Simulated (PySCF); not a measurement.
# How the electrostatic solvation energy scales with the dielectric constant

System: CH3FMg, singlet, at a GFN2-xTB geometry (such geometries of metal compounds can be far from the true shape). Level: PBE/def2-SVP run with PySCF. Sums are taken with unrounded values, so a last digit can differ.

IEF-PCM at a fixed geometry gives E(solvent) - E(gas) = -16.09 kcal/mol in dimethylsulfoxide (ε = 46.826). Other solvents: acetonitrile (ε = 35.688), methanol (ε = 32.613), chloroform (ε = 4.7113).

Estimate the other solvents by scaling with f(ε) = (ε - 1)/(2ε + 1) (Onsager, for a dipole).

f = 0.4842 for dimethylsulfoxide; each estimate is -16.09 × f(ε)/0.4842.
| solvent | f(ε) | estimate (kcal/mol) | IEF-PCM run (kcal/mol) |
|---|---|---|---|
| acetonitrile | 0.4793 | -15.92 | -15.91 |
| methanol | 0.4774 | -15.86 | -15.83 |
| chloroform | 0.3561 | -11.83 | -11.48 |
The scaling leaves out higher multipoles, the cavity's shape and the solute's polarisation. Cavity and dispersion terms are in neither column.
